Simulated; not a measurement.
`[SiH3]O[CH2][ZnH]` + `CO[SiH](O)F` → `CO[SiH](F)O[SiH3]` + `O[CH2][ZnH]`  (ligand exchange at the Si–O bond)

Calculated with an electronic-structure code (gas phase, PBE0-D4/def2-TZVP geometries, no zero-point term in ΔE). CBS: MP2 limit from def2 TZ/QZ plus the TZ coupled-cluster correction, frozen cores. DFT in def2-TZVPP. B3LYP here is the variant with VWN-RPA as its local correlation; programs differ in this. Scalar relativity is left out up to krypton. Each species was taken in one conformer, which may not be the lowest.

| level | ΔE (kJ/mol) | difference from CCSD(T)/CBS |
| --- | --- | --- |
| PBE-D4 | -7.5 | 0.6 |
| r2SCAN-D4 | -8.7 | -0.6 |
| PBE0-D4 | -8.1 | 0.0 |
| B3LYP-D4 | -9.9 | -1.8 |
| ωB97X-V | -7.2 | 0.9 |
| ωB97M-V | -6.6 | 1.5 |
| B2PLYP | -7.5 | 0.6 |
| PBE | -7.2 | 0.9 |
| r2SCAN | -8.4 | -0.3 |
| PBE0 | -7.6 | 0.5 |
| B3LYP | -9.4 | -1.3 |
| HF/def2-TZVPP | -11.8 | -3.7 |
| MP2/def2-TZVPP | -4.7 | 3.4 |
| SCS-MP2/def2-TZVPP | -6.7 | 1.4 |
| CCSD/def2-TZVPP | -7.6 | 0.5 |
| CCSD(T)/def2-TZVPP | -6.5 | 1.6 |
| HF/def2-QZVPP | -12.9 | -4.8 |
| MP2/def2-QZVPP | -6.0 | 2.1 |
| SCS-MP2/def2-QZVPP | -7.9 | 0.2 |
| HF/CBS(def2) | -13.0 | -4.9 |
| MP2/CBS(def2) | -6.3 | 1.8 |
| CCSD/CBS(def2) | -9.2 | -1.1 |
| CCSD(T)/CBS | -8.1 | 0 |

Largest T1 diagnostic among the species: 0.014.

In def2-TZVPP, CCSD(T) changes the Hartree–Fock value by +5.3 kJ/mol (the triples alone add +1.1 kJ/mol) and MP2 by +7.1 kJ/mol.

Wall times of runs on species here (7 to 13 atoms): PBE-D4/def2-TZVPP single point (4 runs), 2 to 4 s each on 2 to 4 threads, plus one NVIDIA H100 GPU for one of the runs; PBE0-D4/def2-TZVP vibrational analysis (3 runs), 85 s to 2.2 min each on 2 to 4 threads. They ran on various AMD EPYC and Arm Neoverse processors (where recorded). Some hosts and some GPUs were shared, and the program was a development build.
